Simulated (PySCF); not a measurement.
C₂H₁₀Al₂, neutral, multiplicity 1. Atoms are numbered in the order given.

```xyz
14

Al     0.0000    -1.2783    -0.1123
Al     0.0000     1.2783    -0.1123
C     -1.6742     0.0000     0.1995
H     -2.2024    -0.8538    -0.2660
H     -2.2024     0.8538    -0.2660
H     -1.9290     0.0000     1.2701
H      0.0000    -1.7771    -1.6171
H      0.0000    -2.2443     1.1413
C      1.6742     0.0000     0.1995
H      2.2024     0.8538    -0.2660
H      2.2024    -0.8538    -0.2660
H      1.9290     0.0000     1.2701
H      0.0000     1.7771    -1.6171
H      0.0000     2.2443     1.1413
```
Charge 0, spin multiplicity 1.

Geometry: ωB97X-D3(BJ)/def2-SVP. The isomer is the one that the SMILES or the coordinates give; other isomers of the formula were not compared.

Calculation: TDDFT-PBE0/def2-SVPD run with PySCF.

Vertical excitations. The molecule is in vacuum. State labels are in the subgroup C2v.

```csv
state,symmetry,energy (eV),λ (nm),f,main pairs
S1,A2,6.86,181,0.000,HOMO→LUMO 95 %
S2,B1,6.94,179,0.001,HOMO−1→LUMO 94 %
S3,B2,7.19,172,0.057,HOMO→LUMO+1 93 %
S4,A1,7.34,169,0.012,"HOMO−1→LUMO+1 70 %, HOMO→LUMO+2 20 %"
S5,A1,7.40,168,0.036,"HOMO−2→LUMO 60 %, HOMO→LUMO+2 35 %"
S6,A1,7.41,167,0.060,"HOMO→LUMO+2 37 %, HOMO−2→LUMO 36 %, HOMO−1→LUMO+1 23 %"
S7,B2,7.48,166,0.002,"HOMO−1→LUMO+2 81 %, HOMO→LUMO+3 14 %"
S8,B1,7.68,162,0.000,"HOMO−2→LUMO+1 71 %, HOMO−3→LUMO 23 %"
S9,B2,7.87,157,0.059,"HOMO→LUMO+3 77 %, HOMO−1→LUMO+2 14 %"
S10,B1,7.88,157,0.257,"HOMO−3→LUMO 69 %, HOMO−2→LUMO+1 26 %"
T1,A2,6.49,191,0,HOMO→LUMO 84 %
T2,B1,6.57,189,0,"HOMO−1→LUMO 80 %, HOMO→LUMO+4 15 %"
T3,B2,6.66,186,0,"HOMO→LUMO+1 74 %, HOMO→LUMO+3 13 %"
T4,A1,6.73,184,0,"HOMO−1→LUMO+1 70 %, HOMO−1→LUMO+3 14 %"
```
Triplets are in the Tamm–Dancoff approximation, which puts them higher than full response would, so one can lie above its singlet here.
